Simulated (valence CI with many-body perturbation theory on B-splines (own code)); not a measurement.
Energy levels of Fm XVIII

Calculated by configuration interaction combined with many-body perturbation theory (CI+MBPT): five valence electrons over a frozen Dirac-Fock core [Xe] 4f14 5d10, radial functions for each j: 7 s, 7 p, 7 d, 7 f, 4 g, 2 h, with the one-electron correlation potential Σ1 (screened to all orders), the two-electron term Σ2, the three-electron term Σ3, Breit, model QED; selected single and double excitations, second order for the rest, scaled by the run's own slope (own B-spline code, finite nucleus).

No measured levels were compared; by estimate terms of the open shell hold to a few per cent of their energy, and close levels can change places; configurations with another count of f electrons can be misplaced by thousands of cm⁻¹. Among the levels kept, up to 1500 cm⁻¹ of a level comes from second order outside the variational space, and about a tenth of that is noise between levels of different J, which matters for small intervals.

Levels 181 to 225 of 240, with energies above the lowest level, (5f5/2^3 6s^2) J=9/2. "Leading %" is the weight of the configuration and term that name the level; weights of strongly mixed levels are sums over their largest components and can fall short. In the jj column 3d3/2^4 stands for four electrons in 3d with j = 3/2. Lifetimes count E1, E2, E3, M1 and M2 decay at the calculated energies, and are blank where another channel may lead or the interval is too uncertain; long ones can be off by a factor of two.

```csv
No.,Configuration,Term,J,E (cm⁻¹),Leading %,Lifetime,Leading jj,Second component
181,5f3.6s.6p,4G,5/2,287250,13,520 ps,5f5/2^2 5f7/2 6s 6p1/2 (44 %),8 % 5f4.6s 4G
182,5f4.6s,4F,9/2,287670,11,1.85 ns,5f5/2^2 5f7/2^2 6s (32 %),9 % 5f4.6s 2H
183,5f4.6s,4D,7/2,287900,13,1.29 ns,5f5/2^2 5f7/2^2 6s (33 %),9 % 5f4.6s 2F
184,5f4.6s,2H,11/2,287900,11,866 ps,5f5/2^2 5f7/2 6s 6p1/2 (39 %),10 % 5f3.6s.6p 4I
185,5f4.6s,4D,1/2,288120,28,4.69 ns,5f5/2^2 5f7/2^2 6s (52 %),21 % 5f4.6s 4P
186,5f4.6s,4M,17/2,288360,47,42.9 ns,5f5/2^2 5f7/2^2 6s (56 %),15 % 5f4.6s 6I
187,5f4.6s,6G,13/2,288560,20,582 ps,5f5/2^2 5f7/2 6s 6p1/2 (46 %),6 % 5f3.6s.6p 4K
188,5f2.6s2.6p,2G°,7/2,288590,27,2.82 μs,5f5/2^2 6s^2 6p3/2 (73 %),20 % 5f2.6s2.6p 2F°
189,5f4.6s,6D,9/2,288600,11,963 ps,5f5/2^2 5f7/2^2 6s (36 %),8 % 5f4.6s 4F
190,5f4.6s,4F,7/2,288640,37,1.68 ns,5f5/2^2 5f7/2^2 6s (44 %),6 % 5f4.6s 2F
191,5f4.6s,4I,9/2,289200,17,1.16 ns,5f5/2^2 5f7/2^2 6s (45 %),15 % 5f4.6s 4F
192,5f4.6s,4F,5/2,289390,15,1.08 ns,5f5/2 5f7/2^2 6s 6p1/2 (35 %),6 % 5f3.6s.6p 6F
193,5f4.6s,2I,11/2,289650,14,653 ps,5f5/2 5f7/2^2 6s 6p1/2 (28 %),6 % 5f3.6s.6p 4K
194,5f4.6s,4F,3/2,290110,22,944 ps,5f5/2^2 5f7/2^2 6s (56 %),13 % 5f4.6s 4S
195,5f3.6s.6p,4H,7/2,290130,13,525 ps,5f5/2^2 5f7/2 6s 6p1/2 (44 %),8 % 5f4.6s 4G
196,5f4.6s,4G,5/2,290250,19,600 ps,5f5/2^2 5f7/2^2 6s (38 %),10 % 5f4.6s 4F
197,5f4.6s,4I,11/2,290260,23,2.53 ns,5f5/2^2 5f7/2^2 6s (35 %),13 % 5f4.6s 4H
198,5f4.6s,6D,1/2,290350,25,1.41 ns,5f5/2^3 5f7/2 6s (40 %),24 % 5f4.6s 2P
199,5f2.6s2.6p,4F°,5/2,290860,42,3.30 μs,5f5/2^2 6s^2 6p3/2 (72 %),12 % 5f2.6s2.6p 4D°
200,5f4.6s,4F,5/2,290980,10,888 ps,5f5/2^2 5f7/2 6s 6p1/2 (29 %),8 % 5f3.6s.6p 4F
201,5f4.6s,4H,9/2,291070,22,683 ps,5f5/2^2 5f7/2 6s 6p1/2 (28 %),6 % 5f4.6s 4G
202,5f4.6s,4F,3/2,291150,11,510 ps,5f5/2 5f7/2^2 6s 6p1/2 (30 %),7 % 5f3.6s.6p 4D
203,5f4.6s,4I,15/2,291900,16,723 ps,5f5/2^2 5f7/2^2 6s (39 %),15 % 5f4.6s 4K
204,5f4.6s,4H,13/2,292160,44,1.99 ns,5f5/2^2 5f7/2^2 6s (44 %),11 % 5f4.6s 2I
205,5f4.6s,4F,7/2,292450,13,775 ps,5f5/2^2 5f7/2 6s 6p1/2 (38 %),7 % 5f4.6s 4G
206,5f4.6s,4F,3/2,292460,21,560 ps,5f5/2^2 5f7/2^2 6s (46 %),18 % 5f4.6s 4S
207,5f4.6s,4F,5/2,293750,32,972 ps,5f5/2^2 5f7/2^2 6s (45 %),11 % 5f4.6s 4G
208,5f4.6s,2L,15/2,293810,30,1.10 ns,5f5/2^2 5f7/2^2 6s (57 %),30 % 5f4.6s 4I
209,5f4.6s,4H,11/2,294410,14,907 ps,5f5/2^2 5f7/2^2 6s (34 %),12 % 5f4.6s 4I
210,5f4.6s,4M,21/2,294490,81,31.2 ms,5f5/2^2 5f7/2^2 6s (71 %),19 % 5f4.6s 2N
211,5f2.6s2.6p,4G°,9/2,294680,37,3.25 μs,5f5/2 5f7/2 6s^2 6p3/2 (95 %),29 % 5f2.6s2.6p 2H°
212,5f3.6s.6p,6D,1/2,294960,31,540 ps,5f5/2^2 5f7/2 6s 6p1/2 (69 %),21 % 5f3.6s.6p 4D
213,5f3.6s.6p,6D,7/2,295210,11,670 ps,5f5/2 5f7/2^2 6s 6p1/2 (39 %),8 % 5f3.6s.6p 6P
214,5f2.6s2.6p,2H°,11/2,295220,42,3.68 μs,5f5/2 5f7/2 6s^2 6p3/2 (89 %),22 % 5f2.6s2.6p 4H°
215,5f3.6s.6p,6F,11/2,295440,13,672 ps,5f5/2 5f7/2^2 6s 6p1/2 (50 %),5 % 5f4.6s 2H
216,5f4.6s,2H,9/2,295520,16,824 ps,5f5/2^2 5f7/2^2 6s (38 %),9 % 5f4.6s 4I
217,5f4.6s,4G,9/2,296100,39,1.37 ns,5f5/2^2 5f7/2^2 6s (32 %),5 % 5f4.6s 6D
218,5f4.6s,4I,13/2,296160,20,1.63 ns,5f5/2 5f7/2^3 6s (32 %),12 % 5f4.6s 4H
219,5f4.6s,4F,5/2,296450,19,455 ps,5f5/2^2 5f7/2^2 6s (35 %),8 % 5f2.6s.6p2 6G
220,5f4.6s,4H,7/2,296780,14,683 ps,5f5/2^2 5f7/2^2 6s (28 %),10 % 5f3.6s.6p 4H
221,5f4.6s,4H,11/2,297110,18,1.01 ns,5f5/2^2 5f7/2^2 6s (31 %),15 % 5f4.6s 4K
222,5f3.6s.6p,2D,3/2,297350,10,475 ps,5f5/2^2 5f7/2 6s 6p1/2 (47 %),8 % 5f4.6s 4F
223,5f4.6s,4G,9/2,297750,17,977 ps,5f5/2^2 5f7/2^2 6s (31 %),14 % 5f4.6s 2G
224,5f4.6s,2M,17/2,298070,36,5.55 ns,5f5/2^2 5f7/2^2 6s (59 %),24 % 5f4.6s 2L
225,5f3.6s.6p,4L,13/2,298070,11,473 ps,5f5/2 5f7/2^2 6s 6p1/2 (40 %),9 % 5f3.6s.6p 4K
```

Where two levels of one J and parity lie close, their mixing, g and order are uncertain.

Run time: the calculation behind this took 23 min of wall time on one thread of Intel Xeon at 2.3 GHz. The host was shared with other jobs.
